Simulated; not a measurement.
Input (PBE0/def2-TZVP):

Input:
```yaml
crystal:
  periodic: [false, false, false]
  atoms:
    - {symbol: Si, position_ang: [0.85940154, -0.21254147, 0.82318077]}
    - {symbol: H, position_ang: [1.90355144, -0.47605547, -0.29003220]}
    - {symbol: Cl, position_ang: [-0.81971605, 0.20303742, -0.66085286]}
basis:
  gaussian:
    orbitals: def2-TZVP
hamiltonian:
  xc: {name: PBE0}
total_charge: -1
magnetization: {spin_polarized: true, initial_magnetization: 1}
```

Output:

```
WARN dft: RAYON_NUM_THREADS=1 ignored (pool sized by the plan → 1); use --threads N
Functional definition: PBE0
integrals: 0.02 GiB planned
580 factors; their error is unknown
mean field: 0.25 GiB planned
mean field evaluation 1: about -20408.2552 eV, gradient 1.8e1 eV
mean field evaluation 2: about -20407.8956 eV, gradient 2.1e1 eV
mean field evaluation 4: about -20410.3132 eV, gradient 4.3e-1 eV
mean field evaluation 8: about -20410.3861 eV, gradient 2.2e-2 eV
mean field evaluation 16: about -20410.3862 eV, gradient 7.6e-5 eV
mean field -20410.38615632 eV, -750.0678565881 hartree, gradient 1.9e-5 eV, S^2 0.758775; 0 other end points of the search recorded, 0 dependent functions left out
reference -20410.38617849 eV, -750.0678574029 hartree; 17, 16 occupied and 63, 64 virtual orbitals, 580 factors
Total energy: -20410.38617849 eV, -750.0678574029 hartree
```
